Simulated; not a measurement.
The numbers below are computed, except where a source is named.
All-electron atom: the radium ion Ra2+ in [Rn].

Code: a radial shooting solver on a logarithmic mesh with Libxc functionals. Model: scalar-relativistic Kohn-Sham, PBE, spin-polarised, spherical densities, finite nucleus; Fermi nuclear charge, rms radius 5.7211 fm; hard spherical wall at 2.5 bohr.

Energy parts (eV):
| part | energy |
|---|---|
| total | -679118.26 |
| kinetic | 785144.31 |
| electron-nucleus | -1709369.23 |
| Hartree | 257015.19 |
| exchange-correlation | -11908.53 |

Orbitals (lengths in bohr, moments of r in powers of bohr):
orbital	occ.	eigenvalue (eV)	<r^4>	<r^2>	<r>
1s	2	-104101.3	2.475e-07	0.0002963	0.01457
2s	2	-19119.80	0.00003462	0.004453	0.06121
2p	6	-16116.33	0.00003024	0.003896	0.05640
3s	2	-4730.791	0.001227	0.02854	0.1579
3p	6	-3886.547	0.001420	0.03013	0.1611
3d	10	-3101.273	0.001093	0.02502	0.1463
4s	2	-1148.960	0.02556	0.1335	0.3441
4p	6	-872.6910	0.03493	0.1545	0.3689
4d	10	-576.8877	0.04501	0.1703	0.3846
4f	14	-257.1551	0.05841	0.1781	0.3885
5s	2	-229.1737	0.5180	0.6048	0.7353
5p	6	-147.4911	0.8791	0.7796	0.8329
5d	10	-58.5701	1.927	1.144	1.006
6s	2	-22.7756	6.571	2.300	1.455
6p	6	4.1148	7.999	2.550	1.531
5f	0	20.1362	5.056	1.950	1.330
6d	0	44.0732	9.136	2.674	1.548
7s	0	99.9022	9.909	2.685	1.531

The highest occupied level is 6p at 4.115 eV. The electron density at the nucleus is 4.848e+06 e/bohr^3 (large components only). The pressure on the wall is 4600 GPa. The density falls to 0.001 e/bohr^3 at r = 2.44 bohr. Summed over all electrons, <r^2> = 43.14 bohr^2, which gives a Langevin (diamagnetic) susceptibility term of -34.2 x 10^-6 cm^3/mol.

The run behind this took 0.36 s (wall time) on one thread (processor not recorded).
